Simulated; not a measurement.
Someone meant to run the program with HF/STO-3G on H3Sb, triplet, geometry from GFN2-xTB (a higher spin typed on purpose: for a closed-shell molecule this is an excited state) (all electrons, no relativity).

The program was given this input:
Input:
```yaml
crystal:
  atoms:
    - {symbol: Sb, position_ang: [-0.03072174, 0.00612194, 0.00294575]}
    - {symbol: H, position_ang: [-0.40271124, -1.90552364, 0.08879553]}
    - {symbol: H, position_ang: [0.34262816, 1.91749643, -0.08303447]}
    - {symbol: H, position_ang: [1.62689170, -0.32419160, -0.15599435]}
basis:
  gaussian:
    orbitals: STO-3G
hamiltonian:
  xc: hf
magnetization: {spin_polarized: true, initial_magnetization: 2}
```

Output, abridged:

```
Error: YAML parse error: error: line 2 column 3: crystal: missing field `lattice` (a structure is typed as `lattice` and `atoms`, a molecule's as `atoms` in Å alone, or read from a run's directory, `checkpoint`)
 --> <input>:2:3
  |
1 | crystal:
2 |   atoms:
  |   ^ crystal: missing field `lattice` (a structure is typed as `lattice` and `atoms`, a molecule's as `atoms` in Å alone, or read from a run's directory, `checkpoint`)
3 |     - {symbol: Sb, position_ang: [-0.03072174, 0.00612194, 0.002945…
4 |     - {symbol: H, position_ang: [-0.40271124, -1.90552364, 0.088795…
  |
```

Q: Find the mistake and give the fix.

A: periodic was left out. The program stops before any SCF cycle: `Error: YAML parse error: error: line 2 column 3: crystal: missing field 'lattice' (a structure is typed as 'lattice' and 'atoms', a molecule's as 'atoms' in Å alone, or read from a run's directory, 'checkpoint')`. Mend: periodic: [false, false, false].
```diff
 crystal:
+  periodic: [false, false, false]
   atoms:
```
The mended run converges to -6252.93730 Eh.
